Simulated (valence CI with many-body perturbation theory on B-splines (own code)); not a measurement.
## Es XCIV: E2, E3, M1, M2 decay

Calculated by valence CI with perturbative core correlation (CI+MBPT): four valence electrons over a frozen Dirac-Fock core [He], radial functions for each j: 11 s, 11 p, 10 d, 8 f, 5 g, 2 h, with the one-electron correlation potential Σ1, the two-electron term Σ2, the three-electron term Σ3, Breit, model QED; selected CI, second order for the rest, scaled by the run's own slope (own B-spline code, finite nucleus).

No measured spectrum was set against this ion. As an estimate, large intervals hold to a few tenths of a per cent, small ones and those within an open d or f shell to about a per cent. Among the levels kept, up to 990 cm⁻¹ of a level comes from second order outside the variational space, and about a tenth of that is noise between levels of different J, which matters for small intervals.

Lines 51 to 100 of 102 in falling wavelength, among levels below 254310 × 10³ cm⁻¹, chosen from the decays that carry over 1 % of a level's rate. Wavelengths and rates use the calculated energies. Electric multipoles are in the length gauge, E1 and E2 with the static RPA response of the core. S is in atomic units (e²a₀⁴ for E2 and M2, e²a₀⁶ for E3), for M1 in squared Bohr magnetons. Weak lines are less certain than strong ones. Lines between different terms over intervals too small for the method are left out, as are lines whose strength nearly cancels. The highest levels of a list are the least certain.

Levels are named by their leading jj configuration (3d3/2^4 stands for four electrons in 3d with j = 3/2), which in mixed levels can hold well under half, so a name can repeat and another be missing. Letters in brackets count levels of one name in rising energy.

```tsv
λ vac (Å)	Upper	Lower	Type	A (s⁻¹)	S (a.u.)
0.5291	(2s^2 2p3/2 3p3/2) J=3	(2s^2 2p1/2 2p3/2) J=2	M1	7.38e+11	2.84e-02
0.5290	(2s^2 2p3/2 3p3/2) J=1	(2s^2 2p1/2 2p3/2) J=2	E2	9.91e+12	1.10e-06
0.5287	(2s^2 2p3/2 3p3/2) J=3	(2s^2 2p1/2 2p3/2) J=1	E2	6.91e+12	1.78e-06
0.5287	(2s^2 2p3/2 3p3/2) J=1	(2s^2 2p1/2 2p3/2) J=1	E2	1.15e+12	1.28e-07
0.5286	(2s^2 2p3/2 3d5/2) J=4	(2s 2p1/2^2 2p3/2) J=2	E2	1.31e+12	4.35e-07
0.5280	(2s^2 2p3/2 3p3/2) J=2	(2s^2 2p1/2 2p3/2) J=2	E2	7.71e+12	1.41e-06
0.5277	(2s^2 2p3/2 3p3/2) J=2	(2s^2 2p1/2 2p3/2) J=1	E2	3.41e+12	6.23e-07
0.5271	(2s^2 2p3/2 3p3/2) J=0	(2s^2 2p1/2 2p3/2) J=2	E2	1.15e+13	4.17e-07
0.5218	(2s 2p1/2^2 4p3/2) J=2	(2s 2p1/2^2 2p3/2) J=2	E2	2.82e+12	4.87e-07
0.5214	(2s^2 2p1/2 4p3/2) J=1	(2s^2 2p1/2 2p3/2) J=2	E2	1.94e+12	2.00e-07
0.5214	(2s^2 2p1/2 4p3/2) J=2	(2s^2 2p1/2 2p3/2) J=2	E2	2.94e+12	5.07e-07
0.5211	(2s^2 2p1/2 4p3/2) J=1	(2s^2 2p1/2 2p3/2) J=1	E2	1.94e+12	2.00e-07
0.5207	(2s 2p1/2 2p3/2 3p3/2) J=4	(2s^2 2p1/2 2p3/2) J=2	M2	4.95e+11	1.52e-07
0.5205	(2s 2p1/2 2p3/2 3d5/2) J=5	(2s 2p1/2^2 2p3/2) J=2	E3	2.05e+11	7.41e-08
0.5199	(2s 2p1/2^2 4f5/2) J=2	(2s 2p1/2^2 2p3/2) J=1	E2	1.12e+13	1.89e-06
0.5186	(2s 2p1/2 2p3/2 3d3/2) J=2 [a]	(2s^2 2p1/2 2p3/2) J=1	E2	2.40e+13	4.01e-06
0.5185	(2p1/2^2 2p3/2 3d3/2) J=2	(2s 2p1/2^2 2p3/2) J=1	E2	2.09e+13	3.50e-06
0.5184	(2s 2p1/2 2p3/2 3d3/2) J=3 [a]	(2s^2 2p1/2 2p3/2) J=1	E2	3.86e+13	9.04e-06
0.5181	(2s 2p1/2^2 4f7/2) J=3	(2s 2p1/2^2 2p3/2) J=1	E2	7.04e+13	1.64e-05
0.5181	(2s 2p1/2^2 3d3/2) J=2	(2s^2 2p1/2^2) J=0	E2	5.82e+13	9.70e-06
0.5180	(2s 2p1/2 2p3/2 3d3/2) J=4	(2s^2 2p1/2 2p3/2) J=2	E2	5.37e+13	1.61e-05
0.5179	(2s^2 2p3/2 3d5/2) J=4	(2s^2 2p1/2 2p3/2) J=2	M2	4.70e+11	1.41e-07
0.5179	(2s^2 2p3/2 3d5/2) J=4	(2s^2 2p1/2 2p3/2) J=2	E3	8.48e+10	2.42e-08
0.5176	(2s^2 2p3/2 3d5/2) J=4	(2s^2 2p1/2 2p3/2) J=1	E3	1.51e+11	4.29e-08
0.5171	(2s 2p1/2^2 4f5/2) J=3	(2s 2p1/2^2 2p3/2) J=2	E2	1.82e+13	4.21e-06
0.5167	(2s^2 2p1/2 4f5/2) J=3	(2s^2 2p1/2 2p3/2) J=2	E2	1.78e+13	4.11e-06
0.5163	(2s^2 2p1/2 4f5/2) J=2	(2s^2 2p1/2 2p3/2) J=1	E2	1.46e+13	2.40e-06
0.5156	(2p1/2^2 2p3/2 3d3/2) J=2	(2s 2p1/2^2 2p3/2) J=2	E2	4.85e+13	7.89e-06
0.5155	(2s 2p1/2 2p3/2 3d3/2) J=2 [c]	(2s^2 2p1/2 2p3/2) J=2	E2	2.34e+13	3.80e-06
0.5153	(2s 2p1/2^2 4f7/2) J=4	(2s 2p1/2^2 2p3/2) J=2	E2	4.41e+13	1.29e-05
0.5153	(2p1/2^2 2p3/2 3d3/2) J=1	(2s 2p1/2^2 2p3/2) J=2	E2	7.17e+13	6.98e-06
0.5152	(2s 2p1/2^2 4f7/2) J=3	(2s 2p1/2^2 2p3/2) J=2	E2	2.52e+13	5.73e-06
0.5152	(2s 2p1/2 2p3/2 3d3/2) J=2 [c]	(2s^2 2p1/2 2p3/2) J=1	E2	1.88e+13	3.05e-06
0.5150	(2p1/2^2 2p3/2 3d3/2) J=0	(2s 2p1/2^2 2p3/2) J=2	E2	7.89e+13	2.55e-06
0.5149	(2s 2p1/2 2p3/2 3d3/2) J=1 [c]	(2s^2 2p1/2 2p3/2) J=1	E2	4.72e+13	4.58e-06
0.5149	(2s^2 2p1/2 4f7/2) J=4	(2s^2 2p1/2 2p3/2) J=2	E2	4.65e+13	1.35e-05
0.5145	(2s^2 2p1/2 4f7/2) J=3	(2s^2 2p1/2 2p3/2) J=1	E2	3.98e+13	8.98e-06
0.5109	(2s 2p1/2 2p3/2 3d5/2) J=4 [a]	(2s^2 2p1/2 2p3/2) J=2	E2	3.09e+12	8.64e-07
0.5100	(2p1/2^2 2p3/2 3d5/2) J=2	(2s 2p1/2^2 2p3/2) J=1	E2	5.31e+13	8.18e-06
0.5099	(2s 2p1/2 2p3/2 3d5/2) J=2 [a]	(2s^2 2p1/2 2p3/2) J=1	E2	5.56e+13	8.55e-06
0.5093	(2s 2p1/2^2 3d5/2) J=2	(2s^2 2p1/2^2) J=0	E2	1.01e+14	1.54e-05
0.5092	(2s 2p1/2 2p3/2 3d5/2) J=1 [a]	(2s^2 2p1/2 2p3/2) J=1	E2	8.51e+13	7.80e-06
0.5091	(2p1/2^2 2p3/2 3d5/2) J=1	(2s 2p1/2^2 2p3/2) J=1	E2	7.19e+13	6.59e-06
0.5091	(2s 2p1/2 2p3/2 3d5/2) J=2 [b]	(2s^2 2p1/2 2p3/2) J=2	E2	8.74e+13	1.33e-05
0.5087	(2s 2p1/2 2p3/2 3d5/2) J=1 [b]	(2s^2 2p1/2 2p3/2) J=2	E2	8.61e+13	7.86e-06
0.5084	(2s 2p1/2 2p3/2 3d5/2) J=0	(2s^2 2p1/2 2p3/2) J=2	E2	1.00e+14	3.04e-06
0.5075	(2p1/2^2 2p3/2 3d5/2) J=4	(2s 2p1/2^2 2p3/2) J=2	E2	7.51e+13	2.03e-05
0.5071	(2s 2p1/2 2p3/2 3d5/2) J=4 [c]	(2s^2 2p1/2 2p3/2) J=2	E2	4.91e+13	1.32e-05
0.5067	(2s 2p1/2 2p3/2 3d5/2) J=3 [c]	(2s^2 2p1/2 2p3/2) J=1	E2	2.98e+13	6.22e-06
0.4194	(2s^2 2p1/2 4p3/2) J=2	(2s^2 2p1/2^2) J=0	E2	4.02e+12	2.33e-07
```

Cost: the run behind this needed 1.7 min of wall time on one thread of Arm Neoverse V1. The host was shared with other jobs, which can slow a run.
